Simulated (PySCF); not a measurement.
C$_{2}$H$_{9}$AsIn (SMILES [CH3][In+]([CH3])<-[AsH3]), charge +1, singlet, at a GFN2-xTB geometry (such geometries of metal compounds can be far from the true shape) (all electrons, no relativity).

Here is a job for PySCF.
```python
from pyscf import gto, scf, mcscf
import numpy

mol = gto.M(
    atom='''
In    0.01491532    1.00767213    0.39062264
C     1.76611088    1.72520798   -0.86194776
H     2.59977146    1.05368391   -0.65708296
H     2.00057321    2.74925913   -0.57340035
H     1.45846953    1.66768211   -1.90586630
C    -1.72591463    0.72001787    1.81810354
H    -2.59395794    0.45454736    1.21494295
H    -1.88778307    1.65246318    2.35785953
H    -1.45215284   -0.08863011    2.49559776
As   -0.02994964   -1.92171026   -0.74945036
H     0.54620245   -3.07373771   -0.00179574
H     0.61564657   -2.36121561   -2.01698814
H    -1.27045955   -2.68490341   -1.05884848
''',
    basis='sto-3g',
    charge=1,
    verbose=4,
)

mf = scf.RHF(mol)
mf.kernel()
mc = mcscf.CASCI(mf, 6, 6)
mc.fix_spin_(ss=0.0)
mc.kernel()
occ = numpy.linalg.eigvalsh(mc.fcisolver.make_rdm1(mc.ci, mc.ncas, mc.nelecas))[::-1]
ss = mc.fcisolver.spin_square(mc.ci, mc.ncas, mc.nelecas)[0]
print('natural occupations', occ.round(4), ' <S^2>', round(ss, 4))
```

Question: Predict the SCF-reference HOMO-LUMO gap from CASCI(6,6)/STO-3G run with PySCF.

Answer: 13.33 eV

Question: Give the natural occupations of the active orbitals at the level CASCI(6,6)/STO-3G.

Answer: 2.00, 1.98, 1.98, 0.03, 0.01, 0.01

Question: Give the SCF-reference Mulliken (on the basis functions themselves) charges in atom order at the level CASCI(6,6)/STO-3G.

Answer: In1 0.95, C2 -0.31, H3 0.07, H4 0.08, H5 0.07, C6 -0.31, H7 0.07, H8 0.08, H9 0.07, As10 0.29, H11 -0.02, H12 -0.02, H13 -0.02

Question: What is the computed SCF-reference HOMO energy (CASCI(6,6)/STO-3G)?

Answer: -13.12 eV

Question: What number of basis functions does CASCI(6,6)/STO-3G give?

Answer: 64
